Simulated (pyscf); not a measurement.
H₃Si–O–GaH–Cl → Cl–Ga [singlet] + HO–SiH₃ (1,1-elimination; singlet surface; Ga–O, Ga–H broken, H–O formed). Single points on ωB97X-D3(BJ)/def2-SVP structures (PySCF, gas phase). MP2 and CC: frozen core, UHF for open shells. ΔMP2 is the change of the MP2 total energy from the triple- to the quadruple-zeta basis. Energies in kcal/mol from the reactant's lowest structure found, which keeps one soft imaginary mode (29i cm⁻¹) and so isn't quite a minimum.

```tsv
level	barrier	reaction energy
ωB97X-D3(BJ)/def2-TZVP	60.7	+20.0
r²SCAN/def2-TZVP	51.8	+19.4
B3LYP-D3(BJ)/def2-TZVP	[?]	+12.2
HF/def2-TZVP	75.0	+16.0
MP2/def2-QZVPP	57.0	+20.4
CCSD/def2-TZVPP	61.8	+18.7
CCSD(T)/def2-TZVPP + ΔMP2(QZVPP)	[?]	[?]
```

**Question.** Complete the blanks.

**Answer.** 
- B3LYP-D3(BJ)/def2-TZVP, barrier: 52.0
- CCSD(T)/def2-TZVPP + ΔMP2(QZVPP), barrier: 57.3
- CCSD(T)/def2-TZVPP + ΔMP2(QZVPP), reaction energy: +17.4

On the product side the descent ends in a bound adduct (not fully relaxed), 8.2 kcal/mol under the separated species and 48.9 kcal/mol under the saddle at ωB97X-D3(BJ)/def2-TZVP. This is the saddle that the search found; another between the same sides may lie lower. The CCSD(T) − MP2 part came from the unnamed code, without density fitting, on the same reference. The frozen core leaves the outer d or s,p core shells of the metals and heavy elements correlated in the MP2 and CC values, and def2-TZVPP describes them poorly, which can shift differences by a few kcal/mol. Elements up to Kr have no core potential and no relativistic terms here.
